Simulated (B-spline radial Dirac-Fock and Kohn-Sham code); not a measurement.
# X-ray scattering factor of Ra⁸³⁺

System: the Ra⁸³⁺ ion in the configuration [He] 2s2 2p1.

The computed values come from a radial atomic solver: Dirac-Fock orbitals of the configuration average with a finite nucleus. f₀ is the Fourier transform of the spherical electron density, S the Waller-Hartree incoherent function, and s = sin θ/λ.

```
s (Å⁻¹)     f₀      S
      0  5.000  0.000
    0.1  4.999  0.002
   0.12  4.999  0.002
   0.15  4.998  0.003
   0.18  4.997  0.005
   0.22  4.996  0.007
   0.28  4.993  0.012
   0.34  4.990  0.017
   0.42  4.984  0.026
   0.51  4.977  0.039
   0.63  4.964  0.059
   0.78  4.946  0.090
   0.96  4.918  0.136
   1.18  4.877  0.203
   1.45  4.816  0.301
   1.78  4.727  0.442
   2.19  4.596  0.643
   2.69  4.412  0.916
   3.31  4.154  1.275
   4.08  3.809  1.717
   5.02  3.383  2.201
   6.17  2.898  2.673
   7.59  2.404  3.077
```

f₀ starts at the number of electrons, 5, and has fallen to half at s ≈ 7.31 Å⁻¹. The sum of ⟨r²⟩ over the electrons is 0.01226 bohr².
